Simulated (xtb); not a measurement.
xtb input:

```bash
xtb mol.xyz --gfn 2 --ohess tight --chrg -1 --uhf 0
```
mol.xyz:
```
4

Ge    -0.17884167    -0.20199913    -0.28637369
H      0.40020158    -1.05906760     0.82953741
H     -1.19325283     0.70173632     0.26522130
H      0.96129517     0.64201111    -0.83190105
```

Question: What final total energy does it print?

Answer: -3.62114 Eh (GFN2-xTB).
